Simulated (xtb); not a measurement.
xtb input:

```bash
xtb mol.xyz --gfn 2 --sp --chrg 0 --uhf 1
```
mol.xyz:
```
3

Sb    -0.01602737    -0.01947852     0.03811055
H     -0.53320809     1.26927154    -0.97307230
H      1.35060378    -0.27586713    -0.97056559
```

Q: What final total energy does it print?

A: -3.18623 Eh (GFN2-xTB).
